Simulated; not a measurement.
`NC([SiH3])[SeH]` + H–F → `FC([SiH3])[SeH]` + NH₃  (substitution at a C–N bond)

Calculated with an electronic-structure code (gas phase, PBE0-D4/def2-TZVP geometries, no zero-point term in ΔE). CCSD(T)/CBS is the MP2 limit (def2-TZVPP, def2-QZVPP) plus CCSD(T) − MP2 in def2-TZVPP, frozen cores. This one scheme is used for every species. Functionals use def2-TZVPP. B3LYP here is the variant with VWN-RPA as its local correlation; programs differ in this. For Se outer-core shells are correlated without core-valence functions, which leaves a few kJ/mol of doubt a bond. Scalar relativity is left out up to krypton. One conformer a species, not always the lowest.

`NC([SiH3])[SeH]`:

Cartesian coordinates in Å:
```
N 1.599 0.422 0.460
C 0.148 0.408 0.539
Si -0.679 -0.989 -0.428
Se -0.447 2.171 -0.135
H 1.924 0.276 -0.488
H 2.003 -0.290 1.055
H -0.130 0.371 1.594
H -2.163 -0.899 -0.398
H -0.258 -2.294 0.159
H -0.199 -0.918 -1.833
H -1.799 1.742 -0.524
```

H–F:

Cartesian coordinates in Å:
```
F -0.220 -0.204 -0.349
H 0.220 0.204 0.349
```

`FC([SiH3])[SeH]`:

```xyz
9

F    -1.798   -0.604    0.472
C    -0.865    0.049   -0.316
Si    0.864   -0.685   -0.050
Se   -0.874    1.968   -0.009
H    -1.184   -0.046   -1.359
H     1.771   -0.128   -1.083
H     0.803   -2.165   -0.169
H     1.330   -0.306    1.308
H    -0.048    1.917    1.206
```

NH₃:

Cartesian coordinates in Å:
```
N 0.248 0.071 0.114
H 0.366 -0.470 -0.734
H -0.310 -0.487 0.748
H -0.303 0.886 -0.128
```

Q: Is it downhill or uphill in electronic energy at CCSD(T)/CBS, and by how much? (Estimate.)

A: The calculation gave: Uphill: ΔE = +3.3 kcal/mol.

Q: What do these levels give: ωB97X-V, B3LYP, MP2/def2-TZVPP, CCSD(T)/def2-TZVPP, MP2/def2-QZVPP, HF/CBS(def2)? (Best estimate.)

A: Computed: ωB97X-V 0.4, B3LYP -1.3, MP2/def2-TZVPP 5.0, CCSD(T)/def2-TZVPP 3.0, MP2/def2-QZVPP 5.2, HF/CBS(def2) -0.8 kcal/mol.

Largest T1 diagnostic among the species: 0.011.

The D4 term adds +2.0 kcal/mol with B3LYP and +1.1 kcal/mol with PBE0; it sums over pairs of atoms, weighted by their polarisabilities, and B3LYP, whose exchange is more repulsive, gets the larger term. In def2-TZVPP, CCSD(T) changes the Hartree–Fock value by +3.7 kcal/mol (the triples alone add +0.3 kcal/mol) and MP2 changes it by +5.8 kcal/mol.

Wall times of runs on species here (2 to 11 atoms): PBE0-D4/def2-TZVPP single point (4 runs), 0.15 to 3.6 s each on 2 to 4 threads; PBE0-D4/def2-TZVP vibrational analysis (2 runs), 1.2 to 7.5 s each on 2 threads; wB97X-V/def2-TZVPP single point (4 runs), 0.4 to 9.5 s each on 2 to 4 threads; PBE0-D4/def2-TZVP relaxation (4 runs), 0.76 to 51 s each on 2 to 4 threads; MP2/def2-QZVPP single point (2 runs), 20 to 25 s each on 4 threads; CCSD(T)/def2-TZVPP single point (4 runs), 0.25 s to 3 min each on 2 to 4 threads. They ran on AMD EPYC 7R13 or Arm Neoverse V1 (where recorded). Some hosts were shared with other jobs. The program was a development build.
